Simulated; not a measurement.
```yaml
crystal:
  periodic: [false, false, false]
  atoms:
    - {symbol: Cu, position_ang: [-0.766179, -3.085881, -0.550283]}
    - {symbol: C, position_ang: [-0.245196, -1.391058, -0.268286]}
    - {symbol: C, position_ang: [-0.681487, -0.761213, 0.918421]}
    - {symbol: C, position_ang: [-0.360780, 0.614211, 1.352530]}
    - {symbol: C, position_ang: [0.305282, 1.570927, 0.401042]}
    - {symbol: C, position_ang: [0.561472, 0.773795, -0.919119]}
    - {symbol: C, position_ang: [0.388282, -0.650975, -1.152242]}
    - {symbol: H, position_ang: [-1.248587, -1.281194, 1.620127]}
    - {symbol: H, position_ang: [-0.447038, 1.098916, 2.149322]}
    - {symbol: H, position_ang: [0.740737, 2.586572, 0.414024]}
    - {symbol: H, position_ang: [1.142536, 1.525342, -1.586431]}
    - {symbol: H, position_ang: [0.739771, -1.012064, -2.242224]}
basis:
  gaussian: {orbitals: def2-TZVPD}
hamiltonian: {xc: {name: rPW86-PBE}, dispersion: d3bjatm, pseudopotentials: {relativity: none}}
scf: {lower_state_search: full}
relax: {f_tol: 0.001, max_steps: 1}
```

```sh
$ dft run in.yaml --threads 2 --pin off --events-out ev --progress --plain --max-ram 32768MiB --backend cuda --devices 0, --max-vram 18GiB
```

Output, abridged:

```
Functional definition: rPW86-PBE
1768 factors; their error is unknown
mean field evaluation 1: about -50958.0095 eV, gradient 9.0e1 eV
mean field evaluation 2: about -50716.6564 eV, gradient 2.8e2 eV
mean field evaluation 4: about -50971.9369 eV, gradient 8.9e1 eV
mean field evaluation 8: about -50979.1948 eV, gradient 1.8e0 eV
mean field evaluation 16: about -50979.1424 eV, gradient 8.1e-2 eV
mean field evaluation 64: about -50979.1424 eV, gradient 3.5e-5 eV
mean field -50979.14238083 eV, -1873.4489275916 hartree, gradient 3.0e-5 eV, S^2 0.000000; 3 other end points of the search recorded, 0 dependent functions left out
reference -50979.14252278 eV, -1873.4489328084 hartree; 35, 35 occupied and 280, 280 virtual orbitals, 1768 factors
relax step   1: F+E_penalty+E_count = -50979.49834855 eV  Δ(F+E_penalty+E_count) = +0.000e0 eV  max|allowed force component| = 9.625e0 eV/Å  Δτ_max = 0.0000 Å  (122 SCF iters, accepted)
Error: geometry relaxation did not converge after 1 steps: max|allowed force component| = 9.62e0 eV/Å (threshold 1.0e-3). Raise `relax.max_steps` over both its present limit and 1, loosen `relax.f_tol`, or start from a geometry closer to equilibrium. Where this run's directory can be resumed (`checkpoint.write`), a resume goes on for up to `relax.max_steps` more
```

Task: What is wrong with this run?

Result: The relaxation is allowed too few steps for its threshold. The calculation stopped without meeting its thresholds.

The run that failed lasted 16 s of wall time on one NVIDIA H100 GPU, with 2 threads of AMD EPYC 7R13. The host and GPU were shared with other jobs. The program was a development build.
